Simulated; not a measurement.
Values are calculated unless marked as measured or tabulated.
All-electron atom: the neptunium ion Np90+ in [He] 2s1.

Level of theory: scalar-relativistic Kohn-Sham, LDA (Slater exchange, VWN5 correlation), spin-polarised, spherical densities, finite nucleus; open shells are filled with parallel spins first (spin-orbit coupling, left out, can overturn this in heavy ions); Fermi nuclear charge, rms radius 5.7436 fm (a radial shooting solver on a logarithmic mesh with Libxc functionals).

Energy parts (eV):
part                      energy
total                 -302544.43
kinetic                405432.50
electron-nucleus      -711411.20
Hartree                  5432.89
exchange-correlation    -1998.61

Orbitals (lengths in bohr, moments of r in powers of bohr; r(max) is where P^2 peaks):
| orbital | occ. | eigenvalue (eV) | r(max) | <1/r> | <r^2> | <r> |
|---|---|---|---|---|---|---|
| 1s up | 1 | -132097.3 | 0.007962 | 125.2 | 0.0002521 | 0.01339 |
| 1s down | 1 | -132055.3 | 0.007964 | 125.2 | 0.0002520 | 0.01339 |
| 2s up | 1 | -33622.01 | 0.04639 | 30.78 | 0.003505 | 0.05433 |
| 2s down | 0 | -33470.86 | 0.04637 | 30.77 | 0.003510 | 0.05436 |
| 2p up | 0 | -29957.53 | 0.03923 | 25.60 | 0.003049 | 0.05003 |
| 2p down | 0 | -29818.70 | 0.03916 | 25.61 | 0.003050 | 0.05003 |
| 3s up | 0 | -14275.04 | 0.1226 | 12.71 | 0.01881 | 0.1282 |
| 3s down | 0 | -14226.68 | 0.1229 | 12.66 | 0.01891 | 0.1286 |

The highest occupied level is 2s up at -33622 eV. Spin moment in Bohr magnetons: 1. The electron density at the nucleus is 6.728e+06 e/bohr^3 (large components only).

The run behind this took 0.05 s (wall time) on one thread (processor not recorded).
